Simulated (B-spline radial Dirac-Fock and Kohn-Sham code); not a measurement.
# How the binding energies of Es⁴⁺ add up

System: einsteinium as Es⁴⁺, [Rn] 5f9, inside a Watson sphere of charge -4 and radius 1.6 Å (a model of the Madelung potential; inside it an electron's potential energy is raised by 36.0 eV); nuclear rms radius 5.8505 fm (A = 252).

Input of the calculation (task.json; shells as n, l, electrons):

```json
{"items": [{
  "Z": 99,
  "q": 4,
  "cfg": [[1, 0, 2], [2, 0, 2], [2, 1, 6], [3, 0, 2], [3, 1, 6], [3, 2, 10], [4, 0, 2], [4, 1, 6], [4, 2, 10], [4, 3, 14], [5, 0, 2], [5, 1, 6], [5, 2, 10], [5, 3, 9], [6, 0, 2], [6, 1, 6]],
  "A": 252,
  "rrms": 5.8505,
  "watson": [-4, 1.6],
  "do": ["binding"]
}]}
```

Command: `python xray_run.py task.json out`

Level of theory: relaxed Dirac-Fock hole states (ΔSCF) with Breit and QED corrections and a finite nucleus; a B-spline atomic structure program. Correlation and solid-state effects are left out. Energies are counted from the vacuum level.

All terms are in eV, carry their sign (relaxation lowers the binding energy) and add up to the binding energy; ⟨r⟩ is the mean radius of the orbital in the initial state.

```
subshell  −ε (Koopmans)  relaxation    Breit  self-energy  vacuum polarisation  binding energy  ⟨r⟩ (bohr)
      1s       139480.7     -112.05  -622.28      -463.36               129.65        138412.6       0.012
      2s        27018.4      -67.05   -80.38       -79.89                21.86         26812.9       0.050
   2p1/2        26098.5      -73.49  -133.28       -10.17                 3.38         25884.9       0.040
   2p3/2        20544.0      -65.75   -66.62        -7.46                -0.62         20403.6       0.052
      3s         7078.6      -38.52   -16.43       -18.78                 5.18          7010.0       0.131
   3p1/2         6658.0      -40.34   -27.57        -2.91                 0.89          6588.0       0.123
   3p3/2         5341.9      -36.06   -12.87        -2.05                -0.19          5290.7       0.143
   3d3/2         4691.4      -40.09   -11.84         1.10                -0.22          4640.4       0.123
   3d5/2         4438.4      -38.74    -7.85         0.48                -0.20          4392.1       0.129
      4s         1936.2      -18.60    -3.95        -5.14                 1.43          1909.9       0.284
   4p1/2         1740.8      -18.87    -6.74        -0.70                 0.24          1714.7       0.281
   4p3/2         1381.0      -16.61    -2.67        -0.48                -0.07          1361.2       0.318
   4d3/2         1073.3      -17.07    -2.11         0.34                -0.07          1054.3       0.312
   4d5/2         1008.7      -16.43    -1.12         0.18                -0.06           991.2       0.323
   4f5/2          602.9      -17.65    -0.18         0.31                -0.05           585.4       0.307
   4f7/2          585.3      -17.29     0.27         0.25                -0.05           568.5       0.312
      5s          469.2       -7.69    -0.93        -1.35                 0.38           459.6       0.582
   5p1/2          386.9       -7.38    -1.56        -0.15                 0.06           377.9       0.601
   5p3/2          295.2       -6.10    -0.51        -0.09                -0.02           288.5       0.677
   5d3/2          171.9       -5.30    -0.29         0.10                -0.02           166.3       0.743
   5d5/2          157.8       -4.94    -0.08         0.06                -0.02           152.8       0.770
      5f          22.57       -2.83     0.13         0.05                -0.01           19.91       1.054
      6s          78.47       -1.38    -0.18        -0.29                 0.08           76.70       1.266
   6p1/2          50.48       -1.19    -0.28        -0.02                 0.01           49.00       1.377
   6p3/2          33.23       -0.75    -0.07        -0.01                -0.01           32.41       1.595
```

For the deepest level, K (1s), the Breit terms make up -0.450 % of the binding energy, QED -0.241 % and orbital relaxation -0.081 %.

Spin-orbit splittings: 2p 5481.4 eV, 3p 1297.3 eV, 3d 248.3 eV, 4p 353.5 eV, 4d 63.13 eV, 4f 16.86 eV, 5p 89.40 eV, 5d 13.52 eV.
